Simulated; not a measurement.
Problem. These are the eigenvalues of the occupied orbitals of an atom or ion with whole-number occupations (eV). All-electron calculation, Dirac Kohn-Sham, LDA (Slater exchange, Perdew-Wang correlation), spin-unpolarised, spherical densities, finite nucleus; Fermi nuclear charge, rms radius of each element as measured or else 0.836 A^(1/3) + 0.57 fm. Program: a radial shooting solver on a logarithmic mesh with Libxc functionals.

1s1/2: -177655.6
2s1/2: -35612.35
2p1/2: -34668.76
2p3/2: -25382.94
3s1/2: -9460.015
3p1/2: -8998.604
3p3/2: -6768.199
3d3/2: -6038.270
3d5/2: -5643.579
4s1/2: -2651.816
4p1/2: -2427.783
4p3/2: -1799.379
4d3/2: -1447.782
4d5/2: -1343.298
4f5/2: -880.6057
4f7/2: -850.2203
5s1/2: -663.5468
5p1/2: -564.9085
5p3/2: -388.3931
5d3/2: -244.1871
5d5/2: -218.8316
6s1/2: -110.9089
6p1/2: -77.1337
5f5/2: -51.5890
5f7/2: -46.6651
6p3/2: -43.5875
7s1/2: -8.2187
6d3/2: -7.2918
6d5/2: -5.0954

Which element is it, and in what charge state? The configuration may be excited. Open shells, if any, fill j = l - 1/2 first.

Solution. Z = 109, meitnerium, charge 0: Mt in [Rn] 5f14 6d7 7s2. The list shows which subshells hold electrons but not how many an open one holds; the 1s level, -6528.7 hartree, gives Z - s = 114.3 by -(Z - s)^2/2, which with screening and relativity narrows Z to a few neighbours, and the depths of the outer levels then fix element, charge and occupations together.

The run behind this took 0.21 s (wall time) on one thread (processor not recorded).
